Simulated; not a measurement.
Q: Predict a relaxed structure of trans-ReMe(PMe2Ph)(CO)4 (C13H14O4PRe), charge 0, singlet, at r2SCAN-D4/def2-SVP.

A: 
```xyz
33

C     0.2129    3.9262    1.6427
C     0.9741   -0.1336   -2.3304
C    -1.8205   -0.2236   -1.7375
C     0.0328   -1.6767   -0.1073
C     0.3208   -1.7813    1.2609
C     0.4870   -3.0332    1.8619
C     0.3673   -4.1976    1.1008
C     0.0800   -4.1070   -0.2654
C    -0.0859   -2.8571   -0.8643
C     1.6933    1.4027    1.3715
C    -1.5894    2.8383   -0.3558
C     1.1566    2.9148   -0.9213
C    -1.0916    1.3158    1.9450
O     2.6598    1.1298    1.9377
O    -2.5123    3.3719   -0.7946
O     1.8021    3.4905   -1.6835
O    -1.7376    0.9900    2.8427
P    -0.1891   -0.0278   -0.9080
Re    0.0305    1.9910    0.4400
H     0.1149    4.8066    0.9891
H     1.1873    3.9946    2.1495
H    -0.5713    3.9942    2.4119
H     0.8182   -1.0417   -2.9328
H     0.8339    0.7525   -2.9682
H     2.0059   -0.1258   -1.9485
H    -2.0055    0.6603   -2.3670
H    -1.8668   -1.1291   -2.3618
H    -2.6071   -0.2732   -0.9698
H     0.4168   -0.8762    1.8649
H     0.7112   -3.0939    2.9306
H     0.4973   -5.1770    1.5701
H    -0.0154   -5.0148   -0.8683
H    -0.3103   -2.8097   -1.9348
```
The metal has 6 neighbours: C 2.29 Å, C 1.99 Å, C 1.99 Å, C 1.99 Å, C 2.00 Å, P 2.44 Å. This is one stationary point.

In the def2 sets Re takes a core potential; there is no spin–orbit coupling. The restricted singlet is unstable towards broken spin symmetry in Hartree–Fock (as tested in another run); at r2SCAN-D4/def2-SVP this wasn't settled. Another isomer (singlet) lies 0.24 eV lower at PBE0-D4/def2-TZVP; other spin states weren't run for this one.

Run time: the r2SCAN-D4/def2-SVP relaxation behind this (33 atoms in its input) took 53 s of wall time on one NVIDIA H100 GPU, with 2 threads of AMD EPYC 7R13. The command was `dft run in.yaml --threads 2 --pin off --events-out ev --progress --plain --max-ram 32768MiB --backend cuda --devices 0, --max-vram 18GiB`. The host and GPU were shared, so the time is rough. The program was a development build.
